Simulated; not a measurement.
All-electron atom: neutral hassium in [Rn] 5f14 6d6 7s2. All-electron calculation, Dirac Kohn-Sham, PBEsol, spin-unpolarised, spherical densities, finite nucleus; open shells fill j = l - 1/2 first; Fermi nuclear charge, rms radius 5.97 fm (estimated from 0.836 A^(1/3) + 0.57 fm). Program: a radial shooting solver on a logarithmic mesh with Libxc functionals.

Radial electron density D(r) = 4 pi r^2 rho(r):

r (bohr),D(r) (e/bohr)
0.000869,50.28
0.00102,59.65
0.001197,70.28
0.001393,81.56
0.001635,94.61
0.001903,108.0
0.002233,122.7
0.002621,137.7
0.003051,151.6
0.003581,165.1
0.004168,175.9
0.004892,184.2
0.00574,188.5
0.006683,188.5
0.007842,184.3
0.00913,177.2
0.01071,168.5
0.01257,161.7
0.01464,159.8
0.01718,165.0
0.02,177.0
0.02347,194.2
0.02754,209.9
0.03206,217.1
0.03762,212.3
0.0438,198.3
0.05139,183.1
0.06031,179.7
0.07021,191.8
0.0824,211.4
0.09669,218.8
0.1126,202.8
0.1321,171.3
0.1538,150.6
0.1805,153.7
0.2118,167.5
0.2465,163.6
0.2893,131.7
0.3368,93.56
0.3953,69.96
0.4638,66.23
0.54,66.66
0.6337,59.87
0.7377,47.81
0.8657,35.21
1.016,25.53
1.183,18.61
1.388,12.96
1.616,8.975
1.896,6.075
2.225,4.134
2.59,2.812
3.04,1.751
3.539,1.002
4.153,0.4803
4.873,0.1935
5.673,0.06860
6.658,0.01875
7.751,0.004371
9.096,0.0007270

D(r) has 5 maxima, at r = 0.00617, 0.0328, 0.0944, 0.224, 0.515 bohr, and minima at 0.0143, 0.0575, 0.163, 0.446 bohr, inside which lie 2.21, 10.61, 30.30, 63.58 electrons.

Run time: the run behind this took 0.31 s of wall time on one thread (processor not recorded).
